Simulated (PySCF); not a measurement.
Input for PySCF:
```python
from pyscf import gto, scf, dft

mol = gto.M(
    atom='''
Cl    2.164304    0.650631   -0.024884
C     0.968681   -0.568927   -0.034553
C    -0.332364   -0.292371   -0.001418
Cl   -0.967282    1.297247    0.054353
Cl   -1.500229   -1.550861   -0.012694
H     1.336608   -1.581513   -0.069361
''',
    basis='3-21g',
    charge=0,
    spin=0,
    verbose=4,
)

mf = dft.RKS(mol)
mf.xc = 'camb3lyp'
mf.kernel()
```

Q: Give the nuclear repulsion energy at the level CAMB3LYP/3-21G run with PySCF.

A: 319.6643 Eh

Q: What number of basis functions does CAMB3LYP/3-21G give?

A: 59

Q: What Mulliken (on the basis functions themselves) charges in atom order does CAMB3LYP/3-21G give?

A: Cl1 0.19, C2 -0.39, C3 -0.58, Cl4 0.26, Cl5 0.23, H6 0.29
